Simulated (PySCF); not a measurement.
Molfile (atoms numbered from 1):
```
C4H3F3O2
     RDKit          3D

 12 11  0  0  0  0  0  0  0  0999 V2000
   -2.2762    0.2389   -0.1866 C   0  0  0  0  0  0  0  0  0  0  0  0
   -0.9311    0.1827   -0.6322 O   0  0  0  0  0  0  0  0  0  0  0  0
   -0.0235   -0.0372    0.3158 C   0  0  0  0  0  0  0  0  0  0  0  0
   -0.2696   -0.1850    1.4850 O   0  0  0  0  0  0  0  0  0  0  0  0
    1.3353   -0.0745   -0.2610 C   0  0  0  0  0  0  0  0  0  0  0  0
    1.4704    0.0854   -1.5728 F   0  0  0  0  0  0  0  0  0  0  0  0
    2.4477   -0.2593    0.4698 C   0  0  0  0  0  0  0  0  0  0  0  0
    3.6358   -0.2855   -0.0612 F   0  0  0  0  0  0  0  0  0  0  0  0
    2.4802   -0.4272    1.7527 F   0  0  0  0  0  0  0  0  0  0  0  0
   -2.4097    1.0443    0.5504 H   0  0  0  0  0  0  0  0  0  0  0  0
   -2.8851    0.4313   -1.0770 H   0  0  0  0  0  0  0  0  0  0  0  0
   -2.5723   -0.7115    0.2813 H   0  0  0  0  0  0  0  0  0  0  0  0
  1  2  1  0
  2  3  1  0
  3  4  2  0
  3  5  1  0
  5  6  1  0
  5  7  2  3
  7  8  1  0
  7  9  1  0
  1 10  1  0
  1 11  1  0
  1 12  1  0
M  END
```

Geometry: PBE0-D3(BJ)/def2-SVP; GIAO shifts from PySCF 2.14.0 with density-fitted response routines, gas phase, non-relativistic, averaged over equivalent atoms.

At PBE0/pcSseg-1 (168 basis functions, 19 s wall time on 1 thread of an Arm Neoverse V1, shared host):
| atoms | δ (ppm) |
| --- | --- |
| C7 | 167.7 |
| C3 | 164.4 |
| C5 | 127.2 |
| C1 | 52.4 |
| O4 | 413.2 |
| O2 | 187.4 |
| F8 | -79.6 |
| F9 | -91.4 |
| F6 | -201.6 |
| H10/H11/H12 | 3.81 |

Referencing at the same level of theory: TMS for ¹³C (184.41 ppm), ¹H (31.27 ppm); H2O for ¹⁷O (334.56 ppm); ¹⁹F (177.25 ppm) vs CFCl3.

**Question.** Predict the values at PBE/pcSseg-2 on the same geometry.

**Answer.** 
```
      atoms  δ at PBE/pcSseg-2  change
         C7              171.2    +3.5
         C3              165.4    +1.0
         C5              131.5    +4.3
         C1               54.3    +1.9
         O4              399.3   -13.9
         O2              198.0   +10.6
         F8              -92.9   -13.3
         F9             -103.7   -12.3
         F6             -207.7    -6.1
H10/H11/H12               3.74   -0.07
```

Shifts are taken against calculated references (same method and geometry level): ¹³C (σref 179.39) and ¹H (σref 31.18) vs TMS; ¹⁷O (σref 327.88) against H2O; CFCl3 for ¹⁹F (σref 142.93).

The largest change is at O4 (ester carbonyl oxygen). Cost: 366 basis functions, 91 s wall time on 1 thread of an Arm Neoverse V1, shared host. The order of the carbon signals is the same at both levels.

Unscaled 19F shifts against computed CFCl3 carry errors that often reach 10 to 50 ppm. Unscaled 17O shifts of doubly bonded oxygen tend to come out too high, by tens of ppm or more. Experimental scales use liquid or dissolved standards, which lie at an offset from isolated H2O (liquid H2O: subtract about 36 ppm).
